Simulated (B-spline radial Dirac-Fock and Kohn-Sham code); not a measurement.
# Db⁷⁸⁺: scattering cross sections and density moments

System: the Db⁷⁸⁺ ion, configuration [Ar] 3d9 (predicted ground configuration).

Level of theory: configuration-average Dirac-Fock orbitals; a radial atomic solver.

```
Sum of ⟨r⟩                          : 2.352 bohr
Sum of ⟨r²⟩                         : 0.2879 bohr²
Sum of ⟨1/r⟩                        : 793.23 per bohr
Langevin diamagnetic susceptibility : -0.228 × 10⁻⁶ cm³/mol
Lamb shielding (α²/3)Σ⟨1/r⟩         : 14080 ppm
```

Coherent scattering is the Thomson cross section weighted by f₀², without anomalous dispersion; incoherent scattering is Klein-Nishina weighted by S. The Lamb formula is the non-relativistic shielding expression. Electron correlation is left out. A dash stands where the photon energy is too low for the impulse approximation behind that column.

```
hν (keV)  coherent (b)  incoherent (b)  incoherent per electron (b)
       1         484.7               –                            –
       5         478.8               –                            –
  8.0478         469.3               –                            –
      10         461.2               –                            –
 17.4793         418.1               –                            –
      50         202.4               –                            –
     100         80.91           7.021                        0.260
    1000         1.590           5.435                        0.201
```

Incoherent scattering overtakes coherent scattering between 100 and 1000 keV.

Values without a named source are computed, but for edge energies of neutral atoms, which are taken from tables.
